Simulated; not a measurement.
Values are calculated unless marked as measured or tabulated.
All-electron atom: the indium ion In2+ in [Kr] 4d10 5s1. Level of theory: scalar-relativistic Kohn-Sham, PBEsol, spin-polarised, spherical densities, finite nucleus; open shells are filled with parallel spins first (spin-orbit coupling, left out, can overturn this in heavy ions); Fermi nuclear charge, rms radius 4.6156 fm (a radial shooting solver on a logarithmic mesh with Libxc functionals).

Local quantities along the radius. ELF = 1/(1 + alpha^2) is the electron localisation function; alpha = (tau - tau_W)/tau_unif compares the Pauli kinetic energy density with that of the uniform gas (summed over spins). tau is taken from the large components.

```
   r/bohr * ELF (the largest magnitude, 0.999, reaches the edge; | marks zero)
  0.00158 |                                                      *
 0.002108 |                                                      *
 0.002811 |                                                      *
  0.00375 |                                                      *
 0.005001 |                                                      *
  0.00667 |                                                      *
 0.008897 |                                                      *
  0.01196 |                                                      *
  0.01595 |                                                     *
  0.02128 |                                                 *
  0.02838 |                                     *
  0.03785 |                    *
  0.05048 |                  *
  0.06733 |                               *
  0.08981 |                                         *
   0.1198 |                                  *
   0.1598 |                 *
   0.2131 |                        *
   0.2842 |                                        *
   0.3791 |                                     *
   0.5056 |           *
   0.6743 |                       *
   0.8994 |                                         *
    1.209 |                                   *
    1.613 |                   *
    2.151 |           *
    2.869 |             *
    3.826 |                *
    5.103 |          *
    6.807 | *
```

On this mesh the ELF has minima near r = 0.044, 0.18, 0.58, 2.2 bohr, which separate the shells, and maxima near 0.090 (0.75), 0.33 (0.77), 0.90 (0.76), 3.8 (0.31).

Self-consistent cycle (total energy in hartree, residual of the potential): 1: -5872.562778, 8e+00; 2: -5876.743899, 4e+00; 3: -5877.889945, 5e-01; 4: -5877.896636, 4e-01; 5: -5877.922885, 2e-02; 6: -5877.923180, 6e-03; 7: -5877.923178, 5e-04; 8: -5877.923175, 3e-04; 9: -5877.923175, 1e-04; 10: -5877.923175, 2e-05; 11: -5877.923175, 8e-06; 12: -5877.923175, 3e-07; 13: -5877.923175, 1e-08; 14: -5877.923175, 5e-09.

The calculation behind this took 0.2 s (wall time) on one thread (processor not recorded).
